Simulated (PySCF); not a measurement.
What settings do to a single point of [Ce(COT)2]−

The sound run of [Ce(COT)2]− (singlet in the valence; each metal's 4f electrons, 1 of them, lie in its core potential, out of spins and levels) uses PySCF 2.14.0, RKS PBE0, Ce lcecp-1-SVP with ECP47, C def2-SVP, H def2-SVP; non-relativistic Hamiltonian with scalar-relativistic core potentials where named; density fitting; no spin-orbit coupling, grid (50, 194), threshold 1e-8 Eh and 55 cycles, at the relaxed geometry:

```xyz
33

Ce    0.0000    0.0000    0.0000
C     1.7841    0.4795    2.1095
C     0.9225    1.6006    2.1095
C    -0.4795    1.7841    2.1095
C    -1.6006    0.9225    2.1095
C    -1.7841   -0.4795    2.1095
C    -0.9225   -1.6006    2.1095
C     0.4795   -1.7841    2.1095
C     1.6006   -0.9225    2.1095
H     2.8388    0.7630    2.0299
H     1.4678    2.5468    2.0299
H    -0.7630    2.8388    2.0299
H    -2.5468    1.4678    2.0299
H    -2.8388   -0.7630    2.0299
H    -1.4678   -2.5468    2.0299
H     0.7630   -2.8388    2.0299
H     2.5468   -1.4678    2.0299
C     1.7841   -0.4795   -2.1095
C     0.9225   -1.6006   -2.1095
C    -0.4795   -1.7841   -2.1095
C    -1.6006   -0.9225   -2.1095
C    -1.7841    0.4795   -2.1095
C    -0.9225    1.6006   -2.1095
C     0.4795    1.7841   -2.1095
C     1.6006    0.9225   -2.1095
H     2.8388   -0.7630   -2.0299
H     1.4678   -2.5468   -2.0299
H    -0.7630   -2.8388   -2.0299
H    -2.5468   -1.4678   -2.0299
H    -2.8388    0.7630   -2.0299
H    -1.4678    2.5468   -2.0299
H     0.7630    2.8388   -2.0299
H     2.5468    1.4678   -2.0299
```

There Ce1 has a Mulliken charge of 0.71 e and the dipole about the centre of mass is 0.00 D. Each run below changes one thing and starts from free metal ions and neutral atoms unless it says otherwise; with 55 cycles, smearing, a level shift and second-order steps follow where DIIS fails, and their cycles count. Energy shifts count from the sound run. On f atoms grids over 110 angular points are at least (60, 302).

```json
{"change": "start from the bare core Hamiltonian, limit 56 cycles", "outcome": "converged", "cycles": "20", "energy shift (eV)": "0.0000", "largest force component (eV/Å)": "0.00", "charge on Ce1 (e)": "0.71", "dipole about the centre of mass (D)": "0.00"}
{"change": "threshold 1e-06", "outcome": "converged", "cycles": "6", "energy shift (eV)": "0.0000", "largest force component (eV/Å)": "0.00", "charge on Ce1 (e)": "0.71", "dipole about the centre of mass (D)": "0.00"}
{"change": "H27 put 1.1 Å from Ce1, limit 86 cycles", "outcome": "converged", "cycles": "12", "energy shift (eV)": "17.40", "largest force component (eV/Å)": "33.51", "charge on Ce1 (e)": "0.65", "dipole about the centre of mass (D)": "3.31"}
```

(1) How does the run with this change end: all coordinates × 1.12?

Unsound on purpose, so not properties of the compound: H27 put 1.1 Å from Ce1, limit 86 cycles.

Forces carry noise of the integration grid, about 0.01 to 0.03 eV/Å.

An lcecp potential fixes the number of 4f electrons, so in runs with it no electron can move into or out of that shell.

Results:

(1) outcome converged, cycles 8, energy shift (eV) 13.44, largest force component (eV/Å) 3.18, charge on Ce1 (e) 1.17, dipole about the centre of mass (D) 0.00.

Cost: 6 timed runs behind this (inputs of 33 atoms) took 39 s to 5.6 min of wall time each (median 45 s), on 8 threads of Arm Neoverse V1. The hosts were shared with other jobs.
